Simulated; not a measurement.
Reactions of `C[O][GeH]([CH3])[SH]`.

Computed with an electronic-structure code on PBE0-D4/def2-TZVP structures; ΔE is electronic, products minus reactants. CBS: MP2 limit from def2 TZ/QZ plus the TZ coupled-cluster correction, frozen cores. This one scheme is used for every species. Functionals use def2-TZVPP. Elements past krypton have def2 core potentials. For Ge, Se, Sn outer-core shells are correlated without core-valence functions, which leaves a few kJ/mol of doubt a bond. Scalar relativity is left out up to krypton. One conformer a species, not always the lowest.

| reaction | CCSD(T)/CBS(def2) (kcal/mol) |
| --- | --- |
| `C[O][GeH]([CH3])[SH]` + H₂Se → `C[O][GeH]([CH3])[SeH]` + H₂S | -2.6 |
| `C[O][GeH]([CH3])[SH]` + `C[SiH2][SnH3]` → `C[O][GeH2][SH]` + `C[SiH](C)[SnH3]` | 0.2 |
| `C[O][GeH]([CH3])[SH]` → `[CH3][GeH2][SH]` + `C=O` | 35.8 |
| `C[O][GeH]([CH3])[SH]` → `COC` + `[SH][GeH]` | 51.7 |
| `C[O][GeH]([CH3])[SH]` + `O[Si]Cl` → `CO[Si]Cl` + `C[O][GeH2][SH]` | 22.6 |
| `C[O][GeH]([CH3])[SH]` + NH₃ → `[CH3][GeH]([NH2])[SH]` + CH₃OH | ? |
| `C[O][GeH]([CH3])[SH]` + `[SiH3]C1=CC1` → `[CH3][GeH]([SiH3])[SH]` + `COC1=CC1` | ? |
| `C[O][GeH]([CH3])[SH]` + `CO[SiH2]N` → `[CH3][GeH]([NH2])[SH]` + `CO[SiH2]OC` | -3.4 |
| `C[O][GeH]([CH3])[SH]` + `O[SiH2][SiH2]Cl` → `C[O][GeH2][CH3]` + `O[SiH2][SiH](S)Cl` | ? |
| `C[O][GeH]([CH3])[SH]` + H₂ → `[CH3][GeH2][SH]` + CH₃OH | 5.9 |

(1) Fill in the missing values. (Estimate.)

Largest T1 diagnostic: 0.015, for `C=O`.

Answers

(1) The calculation gave: `C[O][GeH]([CH3])[SH]` + NH₃ → `[CH3][GeH]([NH2])[SH]` + CH₃OH: +8.1 kcal/mol; `C[O][GeH]([CH3])[SH]` + `[SiH3]C1=CC1` → `[CH3][GeH]([SiH3])[SH]` + `COC1=CC1`: +23.7 kcal/mol; `C[O][GeH]([CH3])[SH]` + `O[SiH2][SiH2]Cl` → `C[O][GeH2][CH3]` + `O[SiH2][SiH](S)Cl`: -1.2 kcal/mol.

Wall-clock times of runs on species here (2 to 14 atoms): PBE0-D4/def2-TZVPP single point (25 runs), 0.05 to 15 s each on 2 to 4 threads, plus one NVIDIA H100 GPU for 3 of the runs; PBE0-D4/def2-TZVP vibrational analysis (16 runs), 0.15 s to 3.4 min each on 2 to 4 threads. They ran on various AMD EPYC, Arm Neoverse and Intel Xeon processors (where recorded). Some hosts and some GPUs were shared, so the times are rough. The program was a development build.
